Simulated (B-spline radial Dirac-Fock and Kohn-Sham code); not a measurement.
**Elastic and transport cross sections of tennessine for electrons**

The computed values come from a radial finite-basis atomic code: relativistic (Dirac) partial waves in the static field of the Dirac-Fock atom with Furness-McCarthy exchange, without polarisation or absorption potentials. Below a few hundred eV the neglected polarisation potential matters, most of all at small angles. σ_tr1 and σ_tr2 weight the cross section with 1 − P₁ and 1 − P₂ of cos θ; "backward" is the share scattered beyond 90°.

```
energy (eV)  σ (a₀²)  σ_tr1 (a₀²)  σ_tr2 (a₀²)  σ/σ_tr1  backward (%)
         50     44.5         25.0         30.6     1.78            24
       51.7     45.1         24.0         30.7     1.88            22
       58.8     48.1         20.5         30.8     2.35            17
         64     49.6         18.5         29.8     2.68            14
       77.4        ?            ?            ?        ?             ?
       83.3     36.7         15.3         16.6     2.39            18
       84.9     35.3         15.2         15.7     2.33            19
        100     29.7         13.1         11.8     2.28            19
        157     33.3         6.86         8.05     4.86           7.5
        170     33.4         6.11         7.23     5.46           6.8
        200     32.6         4.96         5.80     6.57           6.2
```

Question: Fill in the row for 77.4 eV.

Answer: σ = 42.7 a₀², σ_tr1 = 15.9 a₀², σ_tr2 = 21.0 a₀², σ/σ_tr1 = 2.69, backward 15 %. The ratio σ/σ_tr1 is roughly the number of elastic collisions that randomise the direction.
